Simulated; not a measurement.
Reactions of CH₆SeSi₂, SMILES `[SiH3]C([SiH3])=[Se]`.

Isolated molecules relaxed with PBE0-D4/def2-TZVP; ΔE leaves out vibrations. CBS: MP2 limit from def2 TZ/QZ plus the TZ coupled-cluster correction, frozen cores. This one scheme is used for every species, atoms too. For atomizations the MP2-based limit and the directly extrapolated one differ by several kJ/mol either way, and by 10 to 25 for some Ge, Se and Sn compounds, so smaller differences from it don't rank the levels. Functionals use def2-TZVPP. No spin–orbit coupling; open shells (•) take unrestricted orbitals. Spin–orbit coupling would lower the free atoms: a little for C, Si; clearly for Se. Elements past krypton have def2 core potentials. Bonds to In, Mg, Se are less sure, by a few kJ/mol each and by 10 to 20 or more in all where they break to atoms, as the def2 sets lack core-valence functions. Scalar relativity is left out up to krypton. Each species was taken in one conformer, which may not be the lowest.

```json
{"reaction": "`[SiH3]C([SiH3])=[Se]` + `C=CNC` → `C=CN(C)[SiH3]` + `[SiH3]C=[Se]`", "CCSD(T)/CBS(def2) (kJ/mol)": "-50"}
{"reaction": "`[SiH3]C([SiH3])=[Se]` → `C1[SiH2][SiH2][Se]1`", "CCSD(T)/CBS(def2) (kJ/mol)": "-148"}
{"reaction": "`[SiH3]C([SiH3])=[Se]` + H₂ → `[SiH3]C=[Se]` + SiH₄", "CCSD(T)/CBS(def2) (kJ/mol)": "?"}
{"reaction": "`[SiH3]C([SiH3])=[Se]` → C• + 6 H• + Se• + 2 Si•", "CCSD(T)/CBS(def2) (kJ/mol)": "?"}
{"reaction": "`[SiH3]C([SiH3])=[Se]` + `[OH][In]([Cl])[Cl]` → `[SiH3][O][In]([Cl])[Cl]` + `[SiH3]C=[Se]`", "CCSD(T)/CBS(def2) (kJ/mol)": "-94"}
{"reaction": "`[SiH3]C([SiH3])=[Se]` + `OC1=CC1` → `[SiH3]OC1=CC1` + `[SiH3]C=[Se]`", "CCSD(T)/CBS(def2) (kJ/mol)": "-76"}
{"reaction": "`[SiH3]C([SiH3])=[Se]` → `[SiH3][SiH]1C[Se]1`", "CCSD(T)/CBS(def2) (kJ/mol)": "-111"}
{"reaction": "`[SiH3]C([SiH3])=[Se]` + `C[S][Mg][OH]` → `C[S][Mg][O][SiH3]` + `[SiH3]C=[Se]`", "CCSD(T)/CBS(def2) (kJ/mol)": "-117"}
{"reaction": "`[SiH3]C([SiH3])=[Se]` → `[SeH][SiH]1C[SiH2]1`", "CCSD(T)/CBS(def2) (kJ/mol)": "?"}
```

Question: Fill in the missing values. (Best estimate.)

Answer: the program gave: `[SiH3]C([SiH3])=[Se]` + H₂ → `[SiH3]C=[Se]` + SiH₄: -13.5 kJ/mol; `[SiH3]C([SiH3])=[Se]` → C• + 6 H• + Se• + 2 Si•: +3062.0 kJ/mol; `[SiH3]C([SiH3])=[Se]` → `[SeH][SiH]1C[SiH2]1`: -84.6 kJ/mol.

Largest T1 diagnostic: 0.014, for `[OH][In]([Cl])[Cl]`.

Wall times of runs on species here (2 to 14 atoms): PBE0-D4/def2-TZVPP single point (15 runs), 0.05 to 7 s each on 2 to 4 threads; PBE0-D4/def2-TZVP relaxation (15 runs), 0.15 to 95 s each on 2 to 4 threads, plus one NVIDIA H100 GPU for 2 of the runs; PBE0-D4/def2-TZVP vibrational analysis (11 runs), 0.15 s to 3.8 min each on 2 to 4 threads, plus one NVIDIA H100 GPU for 2 of the runs; CCSD(T)/def2-TZVPP single point (15 runs), 0.1 s to 3.8 min each on 2 to 4 threads, plus one NVIDIA H100 GPU for 2 of the runs. They ran on various AMD EPYC, Arm Neoverse and Intel Xeon processors (where recorded). Some hosts and some GPUs were shared, so the times are rough. The program was a development build.
